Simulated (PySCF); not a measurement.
**Shifts of the heteroatoms**

Geometry:
```csv
atom,x (Å),y (Å),z (Å)
C1,1.907,0.135,-0.110
O2,0.568,0.608,-0.144
C3,-0.374,-0.359,-0.027
F4,-0.405,-1.155,-1.167
C5,-1.777,0.265,0.140
F6,-2.187,0.120,1.420
F7,-1.777,1.581,-0.119
H8,2.098,-0.552,-0.938
H9,2.114,-0.368,0.841
H10,2.533,1.017,-0.210
H11,-0.190,-1.065,0.805
H12,-2.510,-0.227,-0.518
```

[PySCF: couplings computed with B3LYP/pcJ-1 (spin–dipole term only in couplings to heteroatoms); structure optimised with GFN2-xTB; NMR shieldings at PBE0/pcSseg-1/GIAO; gas phase; relativity neglected; a single conformation; fast rotation and ring inversion assumed for equivalent nuclei]

Question: What are the ¹⁹F shifts?

Answer: 
```tsv
atoms	environment	σ (ppm)	δ (ppm)
F6	fluorine of a CF2 group	310.1	-119.2
F7	fluorine of a CF2 group	323.2	-131.0
F4	fluorine on an sp3 carbon	328.7	-136.0
```

Shieldings were converted by a linear fit to measured shifts: ¹⁹F (scatter 6.0 ppm rms, 7.0 ppm with the 5 outliers that the fit left out vs CFCl3, solution or neat liquid, with a term for F on sp3 carbon). A few per cent of atoms miss by over 2 rms, more outside the fitted compound classes. Couplings are scaled by factors fitted to measured values: ²J(H,H) × 0.95 (rms 1.3 Hz), ³J(H,H) × 0.92 (rms 0.5 Hz), ¹J(C,F) × 0.77 (rms 8.7 Hz), ²J(C,F) × 1.14 (rms 1.9 Hz, 10.1 with 1 outliers), ³J(C,F) × 1.46 (rms 1.5 Hz); all others are unscaled and can be 10–30 % off.

Couplings (the largest are listed; each averaged over equivalent pairs): ¹J(C5,F7) = -246.9 Hz, ¹J(C5,F6) = -229.9 Hz, ¹J(C3,F4) = -209.0 Hz, ²J(F6,F7) = 270.9 Hz, ²J(F4,H11) = 72.9 Hz, ²J(F6,H12) = 61.3 Hz, ²J(F7,H12) = 59.4 Hz, ²J(F4,C5) = 54.7 Hz, ²J(C3,F6) = 47.0 Hz, ²J(O2,F4) = -32.3 Hz, ²J(C3,F7) = 20.8 Hz, ³J(O2,F7) = -13.5 Hz.

On a 300 MHz spectrometer ¹⁹F resonates near 282.3 MHz, so 1 ppm is 282.3 Hz.

Question: Where does ¹⁷O resonate?

Answer: 
| atoms | environment | σ (ppm) | δ (ppm) |
| --- | --- | --- | --- |
| O2 | ether oxygen | 263.3 | 26.9 |

Shieldings were converted by a linear fit to measured shifts: ¹⁷O (scatter 10.7 ppm rms, 12.2 ppm with the 3 outliers that the fit left out vs liquid water, solution or neat liquid). Occasional misses reach two or three times the rms, and more in compound classes unlike the fitted ones. Couplings are scaled by factors fitted to measured values: ²J(H,H) × 0.95 (rms 1.3 Hz), ³J(H,H) × 0.92 (rms 0.5 Hz), ¹J(C,F) × 0.77 (rms 8.7 Hz), ²J(C,F) × 1.14 (rms 1.9 Hz, 10.1 with 1 outliers), ³J(C,F) × 1.46 (rms 1.5 Hz); all others are unscaled and can be 10–30 % off.

Couplings (the largest are listed; each averaged over equivalent pairs; quadrupolar broadening usually hides them): ¹J(O2,C3) = 28.4 Hz, ¹J(C1,O2) = 22.5 Hz, ²J(O2,F4) = -32.3 Hz, ²J(O2,C5) = -9.2 Hz, ²J(O2,H8) = -6.3 Hz, ²J(O2,H11) = -2.1 Hz, ³J(O2,F7) = -13.5 Hz, ³J(O2,H12) = -2.4 Hz.

On a 600 MHz spectrometer ¹⁷O resonates near 81.3 MHz, so 1 ppm is 81.3 Hz.

Wall-clock times with 12 atoms in the input: PBE0/pcSseg-1 NMR shielding, 19 s; B3LYP/pcJ-1 indirect spin-spin coupling, 43 s. They ran on one thread of Intel Xeon Platinum 8488C. The times give a sense of scale, and aren't a controlled comparison. The hosts were shared with other jobs, which can slow a run.
